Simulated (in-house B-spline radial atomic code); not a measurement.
**Binding energies in Sg³⁺**

NIST's tabulated ground configuration is [Rn] 5f14 6d3; each binding energy is the energy of the ion with one electron taken from that subshell, relaxed, less that of the parent. Computed with an all-electron radial atomic-structure program (B-spline basis): Dirac-Hartree-Fock, average of configuration, Fermi nucleus of rms radius 5.96664 fm. Energies include first-order Breit, QED and recoil terms.

```json
{"subshell": "1s", "X-ray name": "K", "binding energy (eV)": "164772", "-ε (eV)": "166123.1", "relaxation (eV)": "122.1"}
{"subshell": "2s", "X-ray name": "L1", "binding energy (eV)": "32854.6", "-ε (eV)": "33114.2", "relaxation (eV)": "73.2"}
{"subshell": "2p1/2", "X-ray name": "L2", "binding energy (eV)": "31822.4", "-ε (eV)": "32095.1", "relaxation (eV)": "80.4"}
{"subshell": "2p3/2", "X-ray name": "L3", "binding energy (eV)": "23953.3", "-ε (eV)": "24118.1", "relaxation (eV)": "70.5"}
{"subshell": "3s", "X-ray name": "M1", "binding energy (eV)": "8764.1", "-ε (eV)": "8848.0", "relaxation (eV)": "43.0"}
{"subshell": "3p1/2", "X-ray name": "M2", "binding energy (eV)": "8287.8", "-ε (eV)": "8374.3", "relaxation (eV)": "45.1"}
{"subshell": "3p3/2", "X-ray name": "M3", "binding energy (eV)": "6395.8", "-ε (eV)": "6455.1", "relaxation (eV)": "39.6"}
{"subshell": "4s", "X-ray name": "N1", "binding energy (eV)": "2481.1", "-ε (eV)": "2513.9", "relaxation (eV)": "22.0"}
{"subshell": "4p1/2", "X-ray name": "N2", "binding energy (eV)": "2255.6", "-ε (eV)": "2288.4", "relaxation (eV)": "22.4"}
{"subshell": "4p3/2", "X-ray name": "N3", "binding energy (eV)": "1724.7", "-ε (eV)": "1748.6", "relaxation (eV)": "19.4"}
{"subshell": "4f5/2", "X-ray name": "N6", "binding energy (eV)": "823.6", "-ε (eV)": "844.5", "relaxation (eV)": "20.7"}
{"subshell": "4f7/2", "X-ray name": "N7", "binding energy (eV)": "798.3", "-ε (eV)": "818.2", "relaxation (eV)": "20.3"}
{"subshell": "5s", "X-ray name": "O1", "binding energy (eV)": "637.9", "-ε (eV)": "650.6", "relaxation (eV)": "9.9"}
{"subshell": "5p1/2", "X-ray name": "O2", "binding energy (eV)": "540", "-ε (eV)": "552.2", "relaxation (eV)": "9.6"}
{"subshell": "5p3/2", "X-ray name": "O3", "binding energy (eV)": "397.9", "-ε (eV)": "406.6", "relaxation (eV)": "7.8"}
{"subshell": "6s", "X-ray name": "P1", "binding energy (eV)": "130.1", "-ε (eV)": "133.1", "relaxation (eV)": "2.4"}
{"subshell": "6p1/2", "X-ray name": "P2", "binding energy (eV)": "96.11", "-ε (eV)": "98.70", "relaxation (eV)": "2.12"}
{"subshell": "6p3/2", "X-ray name": "P3", "binding energy (eV)": "69.46", "-ε (eV)": "70.89", "relaxation (eV)": "1.31"}
{"subshell": "5f5/2", "X-ray name": "-", "binding energy (eV)": "66.38", "-ε (eV)": "70.98", "relaxation (eV)": "4.78"}
{"subshell": "5f7/2", "X-ray name": "-", "binding energy (eV)": "62.77", "-ε (eV)": "67.06", "relaxation (eV)": "4.54"}
{"subshell": "6d", "X-ray name": "-", "binding energy (eV)": "33.22", "-ε (eV)": "33.71", "relaxation (eV)": "0.50"}
```

Relaxation = -ε minus the binding energy without Breit, QED and recoil terms.

Emission lines follow as differences of binding energies, with λ = 12398.42 eV·Å / E:

```
 line       holes  energy (eV)  wavelength (Å)
 K-L3  1s → 2p3/2     140818.8        0.088045
 K-L2  1s → 2p1/2     132949.7        0.093256
 K-M3  1s → 3p3/2     158376.3        0.078285
L1-M3  2s → 3p3/2      26458.8         0.46859
L3-M1  2p3/2 → 3s      15189.2         0.81627
```

Question: What screening constant σ does Moseley's law, E = (3/4)·13.6057 eV·(Z - σ)², need for K-L3?

Answer: σ = -11.47.

Moseley's non-relativistic formula needs a falling, then negative, screening constant for heavy elements, because relativity binds the 1s electron more strongly than the formula allows.

Question: What does it cost to remove both a 5p3/2 and a 5f5/2 electron?

Answer: 485.87 eV, which is 21.63 eV more than the two single binding energies together.

Question: What does it cost to remove two 6p3/2 electrons?

Answer: 153.3 eV, which is 14.38 eV more than the two single binding energies together.

Question: What does it cost to remove both a 2s and a 4f5/2 electron?

Answer: 33734 eV, which is 56.23 eV more than the two single binding energies together.

Run times: 41 timed runs behind this took 1.7 to 2.4 s of wall time each (median 1.9 s), on one thread (processor not recorded).
